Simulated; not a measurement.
Species: Ho25+. Configuration: [Ar] 3d10 4p6 4d6 5s2 (not the ground configuration).

Calculated with a radial shooting solver on a logarithmic mesh with Libxc functionals: scalar-relativistic Kohn-Sham, Wu-Cohen GGA, spin-polarised, spherical densities, finite nucleus; open shells are filled with parallel spins first (spin-orbit coupling, left out, can overturn this in heavy ions); Fermi nuclear charge, rms radius 5.2022 fm.

Energy parts (hartree):
| part | energy |
|---|---|
| total | -12292.7788 |
| kinetic | 13315.5899 |
| electron-nucleus | -28788.3874 |
| Hartree | 3415.5304 |
| exchange-correlation | -235.5117 |

Orbitals (lengths in bohr, moments of r in powers of bohr; r(max) is where P^2 peaks):
orbital  occ.  eigenvalue (hartree)   r(max)
1s up       1             -2070.446  0.01312
1s down     1             -2070.443  0.01312
2s up       1             -372.5850  0.07463
2s down     1             -372.4595  0.07462
2p up       3             -333.7480  0.06061
2p down     3             -333.6467  0.06060
3s up       1             -107.1275   0.2108
3s down     1             -107.0586   0.2108
3p up       3             -95.25166   0.2071
3p down     3             -95.17621   0.2071
3d up       5             -80.30368   0.1689
3d down     5             -80.19588   0.1690
4p up       3             -38.71007   0.4798
4p down     3             -38.38304   0.4796
4d up       5             -33.08100   0.4801
4d down     1             -32.75992   0.4801
5s up       1             -22.43709   0.8771
5s down     1             -22.32858   0.8805

The highest occupied level is 5s down at -607.59 eV. Summed over all electrons, <r^2> = 6.176 bohr^2, which gives a Langevin (diamagnetic) susceptibility term of -4.89 x 10^-6 cm^3/mol. Spin moment in Bohr magnetons: 4. The spin density at the nucleus is -8.36 e/bohr^3 (1s -1.81, 2s -14.99, 3s -3.13, 5s 11.57). The electron density at the nucleus is 8.435e+05 e/bohr^3 (large components only). The density falls to 0.001 e/bohr^3 at r = 1.71 bohr.

The calculation behind this took 0.19 s (wall time) on one thread (processor not recorded).
